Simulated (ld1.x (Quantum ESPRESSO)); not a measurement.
# Building the TM potential for bromine (Br) (LDA (PZ), scalar-relativistic).

Input for ld1.x (Quantum ESPRESSO) 7.5:

```
&input
   title='Br', zed=35., rel=1, dft='PZ', iswitch=3,
   config='[Ar] 3d10 4s1 4p6',
   nld=3, rlderiv=1.20, eminld=-15.0, emaxld=5.0, deld=0.04
 /
 &inputp
   pseudotype=2, tm=.true., lloc=-1, rcloc=0.75,
   nlcc=.true., new_core_ps=.true., rcore=0.45,
   file_pseudopw='Br.UPF', file_wfcaegen='ae.wfc', file_wfcncgen='nc.wfc', file_beta='beta', file_chi='chi'
 /
3
4S  1  0   1.00   0.00  1.10  1.10  0.0
3P  2  1   6.00   0.00  0.85  0.85  0.0
3D  3  2  10.00   0.00  0.60  0.60  0.0
 &test
   configts(1)='3p6 3d10 4s1 4p6'
 /
```

Command:

```bash
ld1.x < Br.in > Br.out
```

The program printed (shortened: banner, matrices, multipoles, cross overlaps and the repeated all-electron block are left out):

```
Program LD1 v.7.5
     --------------------------- All-electron run ----------------------------

     Br
     scalar relativistic calculation

     atomic number is 35.00
     dft =PZ   lsd =0 sic =0 latt =0  beta=0.20 tr2=1.0E-14
     Exchange-correlation= PZ
                           (   1   1   0   0   0   0   0)
     mesh =1213 r(mesh) =  98.95369 a.u. xmin = -7.00 dx = 0.01250
     1 Ry =  13.60569312 eV, c = 137.03599908

     n l     nl                  e(Ry)          e(Ha)          e(eV)
     1 0     1S 1( 2.00)      -977.3495      -488.6747    -13297.5172
     2 0     2S 1( 2.00)      -127.3072       -63.6536     -1732.1024
     2 1     2P 1( 6.00)      -112.4088       -56.2044     -1529.3999
     3 0     3S 1( 2.00)       -17.5483        -8.7741      -238.7563
     3 1     3P 1( 6.00)       -12.8447        -6.4223      -174.7606
     3 2     3D 1(10.00)        -5.0365        -2.5182       -68.5245
     4 0     4S 1( 1.00)        -1.5522        -0.7761       -21.1184
     4 1     4P 1( 6.00)        -0.6319        -0.3160        -8.5977

     final scf error:  8.0E-15 reached in  43 iterations

     Etot =   -5205.314276 Ry,   -2602.657138 Ha,  -70821.908652 eV

     Ekin =    5316.081657 Ry,    2658.040828 Ha,   72328.975639 eV
     Encl =  -12555.337210 Ry,   -6277.668605 Ha, -170824.065140 eV
     Eh   =    2211.305697 Ry,    1105.652848 Ha,   30086.346712 eV
     Exc  =    -177.364420 Ry,     -88.682210 Ha,   -2413.165863 eV

     normalization and overlap integrals

     s(1S/1S) =  1.000000  <r> =   0.0428  <r2> =    0.0025  r(max) =   0.0279
     s(2S/2S) =  1.000000  <r> =   0.1898  <r2> =    0.0425  r(max) =   0.1604
     s(2P/2P) =  1.000000  <r> =   0.1656  <r2> =    0.0336  r(max) =   0.1280
     s(3S/3S) =  1.000000  <r> =   0.5525  <r2> =    0.3513  r(max) =   0.4817
     s(3P/3P) =  1.000000  <r> =   0.5648  <r2> =    0.3739  r(max) =   0.4817
     s(3D/3D) =  1.000000  <r> =   0.5902  <r2> =    0.4322  r(max) =   0.4305
     s(4S/4S) =  1.000000  <r> =   1.6559  <r2> =    3.1491  r(max) =   1.4115
     s(4P/4P) =  1.000000  <r> =   2.0663  <r2> =    5.0304  r(max) =   1.6399

     ------------------------ End of All-electron run ------------------------

     --------------------- Generating NC pseudopotential ---------------------

      Generating local potential from pseudized AE potential:
      Matching radius rcloc =   0.7500

      Local pseudo, rcloc= 0.756 Estimated cut-off energy=    42.67 Ry

      Computing core charge for nlcc:

       r > 0.45 : true rho core
      Core charge pseudized with two Bessel functions
      Integrated core pseudo-charge :   9.09

      Wfc   4S  rcut= 1.099  Using Troullier-Martins method

      Wfc   3P  rcut= 0.856  Using Troullier-Martins method

      Wfc   3D  rcut= 0.603  Using Troullier-Martins method

     ------------------- End of pseudopotential generation -------------------

     Computing logarithmic derivative in   1.20734
     Computing logarithmic derivative in   1.20734
     Computing the partial wave expansion
     R is outside the sphere for l=    0 j= 0.00
     R is outside the sphere for l=    1 j= 0.00
     R is outside the sphere for l=    2 j= 0.00

     ---------------------- Testing the pseudopotential ----------------------

     Br
     scalar relativistic calculation

     atomic number is 35.00   valence charge is 23.00
     dft =PZ   lsd =0 sic =0 latt =0  beta=0.20 tr2=1.0E-14
     mesh =1213 r(mesh) =  98.95369 xmin = -7.00 dx = 0.01250

     n l     nl             e AE (Ry)        e PS (Ry)    De AE-PS (Ry)
     2 1     3P   1( 6.00)      -12.84467      -12.84473        0.00007
     3 2     3D   1(10.00)       -5.03646       -5.03648        0.00002
     1 0     4S   1( 1.00)       -1.55217       -1.55216       -0.00002
     3 1     4P   1( 6.00)       -0.63192       -0.74354        0.11162  !

     eps = 9.1E-15  iter = 16

     Etot =   -5205.314276 Ry,   -2602.657138 Ha,  -70821.908652 eV
     Etotps =  -700.708306 Ry,    -350.354153 Ha,   -9533.622177 eV

     Ekin =     536.677104 Ry,     268.338552 Ha,    7301.863984 eV
     Encl =   -1584.028831 Ry,    -792.014416 Ha,  -21551.810176 eV
     Ehrt =     568.889781 Ry,     284.444890 Ha,    7740.139778 eV
     Ecxc =     -74.293866 Ry,     -37.146933 Ha,   -1010.819544 eV
     (Ecc =     -11.008609 Ry,      -5.504304 Ha,    -149.779753 eV)
     Epseu=    -147.952493 Ry,     -73.976247 Ha,   -2012.996218 eV

     ---------------------- End of pseudopotential test ----------------------
```

A Bessel basis up to 400 Ry misses an occupied level by 0.06 Ry, so cutoffs were not judged. Note: ghost state, extra bound levels that the all-electron valence spectrum of the same l lacks: s at -221.0 eV (other channels not judged). The potential misses its own reference levels by up to 1.5 eV, so it is not fit for use. ld1.x takes every shell without a wave as core, so the model core holds the 4p electrons as well and exchange and correlation see them twice. This cancels in the reference configuration, but the file is broken for other ones, and its errors say nothing about a proper core correction.

Generation and configuration tests took about 3.4 s on one core of a shared server CPU.

Transferability test of the new file with ld1.x, input:

```
&input
   title='Br', zed=35., rel=1, dft='PZ', iswitch=2,
   config='[Ar] 3d10 4s1 4p6'
 /
 &test
   file_pseudo='Br.UPF', nconf=10,
   configts(1)='3p6 3d10 4s1 4p6',
   configts(2)='3p6 3d10 4s2 4p5',
   configts(3)='3p6 3d10 4s2 4p4',
   configts(4)='3p6 3d10 4s2 4p3',
   configts(5)='3p6 3d10 4s2 4p2',
   configts(6)='3p6 3d10 4s2 4p4.5',
   configts(7)='3p6 3d9 4s2 4p6',
   configts(8)='3p5 3d10 4s2 4p5',
   configts(9)='3p6 3d10 4s1 4p6', lsdts(9)=1,
   configts(10)='3p6 3d10 4s2 4p5', lsdts(10)=1
 /
```

```bash
ld1.x < Br.test.in > Br.test.out
```

Pseudopotential blocks of its output, shortened (energy terms left out):

```
     ---------------------- Testing the pseudopotential ----------------------

     n l     nl             e AE (Ry)        e PS (Ry)    De AE-PS (Ry)
     2 1     3P   1( 6.00)      -12.84467      -12.84473        0.00007
     3 2     3D   1(10.00)       -5.03646       -5.03648        0.00002
     1 0     4S   1( 1.00)       -1.55217       -1.55216       -0.00002
     3 1     4P   1( 6.00)       -0.63192       -0.74354        0.11162  !

     eps = 8.6E-15  iter = 16

     Etot =   -5205.314276 Ry,   -2602.657138 Ha,  -70821.908652 eV
     Etotps =  -700.708306 Ry,    -350.354153 Ha,   -9533.622177 eV

     ---------------------- End of pseudopotential test ----------------------

          ---------------------- Testing the pseudopotential ----------------------

     n l     nl             e AE (Ry)        e PS (Ry)    De AE-PS (Ry)
     2 1     3P   1( 6.00)      -12.73074      -12.79860        0.06786  !
     3 2     3D   1(10.00)       -4.92448       -4.99254        0.06806  !
     1 0     4S   1( 2.00)       -1.49361       -1.51138        0.01777  !
     3 1     4P   1( 5.00)       -0.58851       -0.71126        0.12275  !

     eps = 8.8E-16  iter = 19

     Etot =   -5206.226989 Ry,   -2603.113494 Ha,  -70834.326738 eV
     Etotps =  -701.512696 Ry,    -350.756348 Ha,   -9544.566461 eV
     dEtot_ae =      -0.912712 Ry
     dEtot_ps =      -0.804390 Ry,   Delta E=      -0.108322 Ry

     ---------------------- End of pseudopotential test ----------------------

          ---------------------- Testing the pseudopotential ----------------------

     n l     nl             e AE (Ry)        e PS (Ry)    De AE-PS (Ry)
     2 1     3P   1( 6.00)      -13.55525      -13.71340        0.15816  !
     3 2     3D   1(10.00)       -5.74765       -5.90609        0.15844  !
     1 0     4S   1( 2.00)       -2.24847       -2.33056        0.08210  !
     3 1     4P   1( 4.00)       -1.29619       -1.49793        0.20174  !

     eps = 9.8E-15  iter = 17

     Etot =   -5205.292947 Ry,   -2602.646473 Ha,  -70821.618450 eV
     Etotps =  -700.416350 Ry,    -350.208175 Ha,   -9529.649911 eV
     dEtot_ae =       0.021329 Ry
     dEtot_ps =       0.291956 Ry,   Delta E=      -0.270627 Ry

     ---------------------- End of pseudopotential test ----------------------

          ---------------------- Testing the pseudopotential ----------------------

     n l     nl             e AE (Ry)        e PS (Ry)    De AE-PS (Ry)
     2 1     3P   1( 6.00)      -14.50406      -14.75404        0.24998  !
     3 2     3D   1(10.00)       -6.69400       -6.94471        0.25070  !
     1 0     4S   1( 2.00)       -3.09196       -3.23644        0.14448  !
     3 1     4P   1( 3.00)       -2.08969       -2.37383        0.28414  !

     eps = 4.4E-16  iter = 17

     Etot =   -5203.606627 Ry,   -2601.803313 Ha,  -70798.674895 eV
     Etotps =  -698.487272 Ry,    -349.243636 Ha,   -9503.403478 eV
     dEtot_ae =       1.707650 Ry
     dEtot_ps =       2.221033 Ry,   Delta E=      -0.513384 Ry

     ---------------------- End of pseudopotential test ----------------------

          ---------------------- Testing the pseudopotential ----------------------

     n l     nl             e AE (Ry)        e PS (Ry)    De AE-PS (Ry)
     2 1     3P   1( 6.00)      -15.55757      -15.90501        0.34744  !
     3 2     3D   1(10.00)       -7.74383       -8.09293        0.34910  !
     1 0     4S   1( 2.00)       -4.00545       -4.21464        0.20919  !
     3 1     4P   1( 2.00)       -2.95199       -3.32606        0.37407  !

     eps = 9.6E-17  iter = 14

     Etot =   -5201.091420 Ry,   -2600.545710 Ha,  -70764.453772 eV
     Etotps =  -695.643355 Ry,    -347.821678 Ha,   -9464.710014 eV
     dEtot_ae =       4.222856 Ry
     dEtot_ps =       5.064951 Ry,   Delta E=      -0.842095 Ry

     ---------------------- End of pseudopotential test ----------------------

          ---------------------- Testing the pseudopotential ----------------------

     n l     nl             e AE (Ry)        e PS (Ry)    De AE-PS (Ry)
     2 1     3P   1( 6.00)      -13.12573      -13.23884        0.11311  !
     3 2     3D   1(10.00)       -5.31894       -5.43225        0.11331  !
     1 0     4S   1( 2.00)       -1.85832       -1.90882        0.05050  !
     3 1     4P   1( 4.50)       -0.93016       -1.09225        0.16208  !

     eps = 2.2E-15  iter = 17

     Etot =   -5205.848489 Ry,   -2602.924244 Ha,  -70829.176979 eV
     Etotps =  -701.062917 Ry,    -350.531459 Ha,   -9538.446910 eV
     dEtot_ae =      -0.534212 Ry
     dEtot_ps =      -0.354611 Ry,   Delta E=      -0.179601 Ry

     ---------------------- End of pseudopotential test ----------------------

          ---------------------- Testing the pseudopotential ----------------------

     n l     nl             e AE (Ry)        e PS (Ry)    De AE-PS (Ry)
     2 1     3P   1( 6.00)      -13.65086      -13.60700       -0.04386  !
     3 2     3D   1( 9.00)       -5.83365       -5.78217       -0.05148  !
     1 0     4S   1( 2.00)       -1.65612       -1.62368       -0.03244  !
     3 1     4P   1( 6.00)       -0.68385       -0.81893        0.13508  !

     eps = 8.9E-16  iter = 20

     Etot =   -5201.488679 Ry,   -2600.744339 Ha,  -70769.858745 eV
     Etotps =  -696.889943 Ry,    -348.444972 Ha,   -9481.670706 eV
     dEtot_ae =       3.825598 Ry
     dEtot_ps =       3.818363 Ry,   Delta E=       0.007235 Ry

     ---------------------- End of pseudopotential test ----------------------

          ---------------------- Testing the pseudopotential ----------------------

     n l     nl             e AE (Ry)        e PS (Ry)    De AE-PS (Ry)
     2 1     3P   1( 5.00)      -14.53981      -14.57790        0.03809  !
     3 2     3D   1(10.00)       -6.69998       -6.74714        0.04716  !
     1 0     4S   1( 2.00)       -2.44925       -2.47774        0.02849  !
     3 1     4P   1( 5.00)       -1.43136       -1.64368        0.21232  !

     eps = 4.6E-15  iter = 14

     Etot =   -5192.615215 Ry,   -2596.307608 Ha,  -70649.129122 eV
     Etotps =  -687.838833 Ry,    -343.919417 Ha,   -9358.524084 eV
     dEtot_ae =      12.699061 Ry
     dEtot_ps =      12.869472 Ry,   Delta E=      -0.170411 Ry

     ---------------------- End of pseudopotential test ----------------------

          ---------------------- Testing the pseudopotential ----------------------

     n l     nl             e AE (Ry)        e PS (Ry)    De AE-PS (Ry)
     2 1     3P   1( 3.00)      -12.85090      -12.84951       -0.00138
     3 2     3D   1( 5.00)       -5.04441       -5.04269       -0.00173
     1 0     4S   1( 1.00)       -1.58325       -1.57435       -0.00890  !
     3 1     4P   1( 3.00)       -0.65645       -0.76191        0.10546  !
     2 1     3P   2( 3.00)      -12.83813      -12.83880        0.00067
     3 2     3D   2( 5.00)       -5.02806       -5.02907        0.00101
     1 0     4S   2( 0.00)       -1.51924       -1.52851        0.00928  !
     3 1     4P   2( 3.00)       -0.60639       -0.72411        0.11772  !

     eps = 5.2E-15  iter = 17

     Etot =   -5205.330242 Ry,   -2602.665121 Ha,  -70822.125873 eV
     Etotps =  -700.719759 Ry,    -350.359880 Ha,   -9533.778007 eV
     dEtot_ae =      -0.015965 Ry
     dEtot_ps =      -0.011453 Ry,   Delta E=      -0.004512 Ry

     ---------------------- End of pseudopotential test ----------------------

          ---------------------- Testing the pseudopotential ----------------------

     n l     nl             e AE (Ry)        e PS (Ry)    De AE-PS (Ry)
     2 1     3P   1( 3.00)      -12.73245      -12.80253        0.07008  !
     3 2     3D   1( 5.00)       -4.92715       -4.99796        0.07081  !
     1 0     4S   1( 1.00)       -1.51583       -1.52869        0.01286  !
     3 1     4P   1( 3.00)       -0.60906       -0.72701        0.11794  !
     2 1     3P   2( 3.00)      -12.72547      -12.79187        0.06640  !
     3 2     3D   2( 5.00)       -4.91822       -4.98430        0.06608  !
     1 0     4S   2( 1.00)       -1.46743       -1.49164        0.02421  !
     3 1     4P   2( 2.00)       -0.56451       -0.69341        0.12890  !

     eps = 7.8E-15  iter = 19

     Etot =   -5206.238111 Ry,   -2603.119055 Ha,  -70834.478057 eV
     Etotps =  -701.521092 Ry,    -350.760546 Ha,   -9544.680693 eV
     dEtot_ae =      -0.923834 Ry
     dEtot_ps =      -0.812786 Ry,   Delta E=      -0.111048 Ry

     ---------------------- End of pseudopotential test ----------------------
```
